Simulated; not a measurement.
The numbers below are computed, except where a source is named.
Species: No LXXXIII. Configuration: [Ar] 3d2 (the NIST ground configuration). Level of theory: scalar-relativistic Kohn-Sham, PBE, spin-polarised, spherical densities, finite nucleus; open shells are filled with parallel spins first (spin-orbit coupling, left out, can overturn this in heavy ions); Fermi nuclear charge, rms radius 5.9 fm (estimated from 0.836 A^(1/3) + 0.57 fm) (a radial shooting solver on a logarithmic mesh with Libxc functionals).

Normalised radial functions P(r) = r R(r), r in bohr:

```
   r/bohr * 2p up, o 3p up, + 4s up (the largest magnitude, 4.47, reaches the edge; | marks zero, & curves that meet)
 0.001572                             o*  +
 0.002218                             |&  +
 0.003129                             |o*  +
 0.004449                             | o* +
 0.006275                             |  o+ *
 0.008923                             |  + o   *
  0.01259                             +      o      *
  0.01775                          +  |         o        *
  0.02525                       +     |           o            *
  0.03561                       +     |         o                *
  0.05023                            +|  o                    *
  0.07142                    o        |      +        *
   0.1007           o                 |      * +
   0.1433            o               +| *
   0.2021               +    o        *
    0.285                +          o *
   0.4053                         +   &
   0.5717                             &
```

2p up: eigenvalue -30477 eV, 0 radial nodes, <r> = 0.0465 bohr, 90 % of the charge inside 0.0762 bohr. 3p up: eigenvalue -12395.6 eV, 1 radial node at r = 0.0557 bohr, <r> = 0.125 bohr, 90 % of the charge inside 0.186 bohr. 4s up (empty): eigenvalue -7293.0 eV, 3 radial nodes at r = 0.0126, 0.0532, 0.139 bohr, <r> = 0.231 bohr, 90 % of the charge inside 0.326 bohr.

Run time: the run behind this needed 0.15 s (wall time) on one thread (processor not recorded).
